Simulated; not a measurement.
`O[SiH]([GeH3])[CH2][GaH2]` at its PBE0-D4/def2-TZVP geometry, where that method's forces vanish. Charge 0, multiplicity 1.

```json
{"atom": "O1", "x (Å)": "0.7526", "y (Å)": "-0.5406", "z (Å)": "-1.2636"}
{"atom": "Si2", "x (Å)": "-0.6972", "y (Å)": "-0.3221", "z (Å)": "-0.3932"}
{"atom": "Ge3", "x (Å)": "-0.6223", "y (Å)": "-1.6498", "z (Å)": "1.5846"}
{"atom": "C4", "x (Å)": "-0.5325", "y (Å)": "1.4920", "z (Å)": "-0.1626"}
{"atom": "Ga5", "x (Å)": "1.3310", "y (Å)": "1.5963", "z (Å)": "-0.9481"}
{"atom": "H6", "x (Å)": "1.1570", "y (Å)": "-1.3915", "z (Å)": "-1.4383"}
{"atom": "H7", "x (Å)": "-1.8137", "y (Å)": "-0.7866", "z (Å)": "-1.2637"}
{"atom": "H8", "x (Å)": "-0.2200", "y (Å)": "-3.1023", "z (Å)": "1.2603"}
{"atom": "H9", "x (Å)": "0.4041", "y (Å)": "-1.0872", "z (Å)": "2.5826"}
{"atom": "H10", "x (Å)": "-1.9990", "y (Å)": "-1.6847", "z (Å)": "2.2696"}
{"atom": "H11", "x (Å)": "-1.2586", "y (Å)": "2.0702", "z (Å)": "-0.7352"}
{"atom": "H12", "x (Å)": "-0.5537", "y (Å)": "1.8077", "z (Å)": "0.8809"}
{"atom": "H13", "x (Å)": "1.5057", "y (Å)": "2.1290", "z (Å)": "-2.4142"}
{"atom": "H14", "x (Å)": "2.5465", "y (Å)": "1.4695", "z (Å)": "0.0411"}
```

Question: For each bond, give half the difference of the two atoms' forces along it (eV/Å; positive pushes the atoms apart) under PBE-D4, r2SCAN-D4, B3LYP-D4, ωB97M-V in def2-TZVPP. (Best estimate.)

Answer: the program gave:
```json
{"bond": "O1–Si2", "length (Å)": "1.705", "PBE-D4": "0.25", "r2SCAN-D4": "0.05", "B3LYP-D4": "0.14", "ωB97M-V": "0.17"}
{"bond": "O1–H6", "length (Å)": "0.958", "PBE-D4": "0.30", "r2SCAN-D4": "0.04", "B3LYP-D4": "-0.05", "ωB97M-V": "-0.09"}
{"bond": "Si2–Ge3", "length (Å)": "2.383", "PBE-D4": "-0.15", "r2SCAN-D4": "-0.03", "B3LYP-D4": "0.03", "ωB97M-V": "-0.01"}
{"bond": "Si2–C4", "length (Å)": "1.836", "PBE-D4": "0.04", "r2SCAN-D4": "0.02", "B3LYP-D4": "0.09", "ωB97M-V": "0.05"}
{"bond": "Si2–H7", "length (Å)": "1.490", "PBE-D4": "0.04", "r2SCAN-D4": "-0.01", "B3LYP-D4": "-0.17", "ωB97M-V": "-0.17"}
{"bond": "Ge3–H8", "length (Å)": "1.542", "PBE-D4": "0.09", "r2SCAN-D4": "-0.04", "B3LYP-D4": "0.00", "ωB97M-V": "-0.06"}
{"bond": "Ge3–H9", "length (Å)": "1.538", "PBE-D4": "0.09", "r2SCAN-D4": "-0.03", "B3LYP-D4": "-0.01", "ωB97M-V": "-0.06"}
{"bond": "Ge3–H10", "length (Å)": "1.538", "PBE-D4": "0.09", "r2SCAN-D4": "-0.04", "B3LYP-D4": "0.00", "ωB97M-V": "-0.06"}
{"bond": "C4–Ga5", "length (Å)": "2.025", "PBE-D4": "0.08", "r2SCAN-D4": "0.04", "B3LYP-D4": "0.20", "ωB97M-V": "0.06"}
{"bond": "C4–H11", "length (Å)": "1.091", "PBE-D4": "0.09", "r2SCAN-D4": "-0.01", "B3LYP-D4": "-0.09", "ωB97M-V": "-0.05"}
{"bond": "C4–H12", "length (Å)": "1.090", "PBE-D4": "0.10", "r2SCAN-D4": "0.00", "B3LYP-D4": "-0.09", "ωB97M-V": "-0.04"}
{"bond": "Ga5–H13", "length (Å)": "1.570", "PBE-D4": "0.00", "r2SCAN-D4": "-0.08", "B3LYP-D4": "-0.08", "ωB97M-V": "-0.10"}
{"bond": "Ga5–H14", "length (Å)": "1.572", "PBE-D4": "-0.01", "r2SCAN-D4": "-0.08", "B3LYP-D4": "-0.07", "ωB97M-V": "-0.08"}
```

B3LYP here is the variant with VWN-RPA as its local correlation; programs differ in this.

Wall times of runs on this molecule (14 atoms): PBE0-D4/def2-TZVPP single point, 4.2 s; B97M-V/def2-TZVPP single point, 6.5 s; r2SCAN-D4/def2-TZVPP single point, 9 s; B3LYP-D4/def2-TZVPP single point, 13 s; PBE0-D4/def2-TZVP relaxation, 50 s; PBE0-D4/def2-TZVP vibrational analysis, 2.7 min. They ran on one NVIDIA H100 GPU, with 2 threads of AMD EPYC 7R13. The hosts and some GPUs were shared, and the program was a development build.
